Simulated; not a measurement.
All-electron atom: Cf in [Hg] 5f10 6p5 7s2 6d1 (not the ground configuration). Calculated with a radial shooting solver on a logarithmic mesh with Libxc functionals: scalar-relativistic Kohn-Sham, exchange-only r2SCAN, spin-unpolarised, spherical densities, finite nucleus; meta-GGA in the generalised Kohn-Sham scheme; Fermi nuclear charge, rms radius 5.84 fm (estimated from 0.836 A^(1/3) + 0.57 fm).

Unscreened Slater integrals over Kohn-Sham orbitals (hartree). Empty in this configuration: 7p.

\begin{tabular}{lr}
integral & value \\ \hline
F0(6d,6d) & 0.27381 \\
F2(6d,6d) & 0.13236 \\
F4(6d,6d) & 0.084301 \\
F0(6d,7s) & 0.24803 \\
G2(6d,7s) & 0.10310 \\
F0(6d,5f) & 0.36464 \\
F2(6d,5f) & 0.098205 \\
F4(6d,5f) & 0.049072 \\
G1(6d,5f) & 0.054816 \\
G3(6d,5f) & 0.039500 \\
G5(6d,5f) & 0.029301 \\
F0(6d,6p) & 0.35043 \\
F2(6d,6p) & 0.14170 \\
G1(6d,6p) & 0.14303 \\
G3(6d,6p) & 0.088060 \\
F0(6d,7p) & 0.17698 \\
F2(6d,7p) & 0.066107 \\
G1(6d,7p) & 0.058043 \\
G3(6d,7p) & 0.037744 \\
F0(7s,7s) & 0.23405 \\
F0(7s,5f) & 0.29936 \\
G3(7s,5f) & 0.014933 \\
F0(7s,6p) & 0.29139 \\
G1(7s,6p) & 0.026006 \\
F0(7s,7p) & 0.17348 \\
G1(7s,7p) & 0.087419 \\
F0(5f,5f) & 0.78405 \\
F2(5f,5f) & 0.38347 \\
F4(5f,5f) & 0.24875 \\
F6(5f,5f) & 0.18210 \\
F0(5f,6p) & 0.62071 \\
F2(5f,6p) & 0.27110 \\
G2(5f,6p) & 0.17895 \\
G4(5f,6p) & 0.13122 \\
F0(5f,7p) & 0.19462 \\
F2(5f,7p) & 0.022913 \\
G2(5f,7p) & 0.0055131 \\
G4(5f,7p) & 0.0048260 \\
F0(6p,6p) & 0.54972 \\
F2(6p,6p) & 0.29942 \\
F0(6p,7p) & 0.19165 \\
F2(6p,7p) & 0.033457 \\
G0(6p,7p) & 0.0053377 \\
G2(6p,7p) & 0.0071388 \\
F0(7p,7p) & 0.14412 \\
F2(7p,7p) & 0.073146 \\
\end{tabular}

Derived for the open shells (J is the average intra-shell exchange parameter used in DFT+U). 5f: F4/F2 = 0.649, F6/F2 = 0.475, J = (286 F2 + 195 F4 + 250 F6)/6435 = 0.03166 hartree. 6p: J = F2/5 = 0.05988 hartree. 6d: Racah B = F2/49 - 5 F4/441 = 0.001745 hartree, C = 35 F4/441 = 0.006691 hartree, C/B = 3.83, F4/F2 = 0.637, J = (F2 + F4)/14 = 0.01548 hartree.

The calculation behind this took 0.18 s of wall time on one thread of Arm Neoverse V2. The host was shared with other jobs.
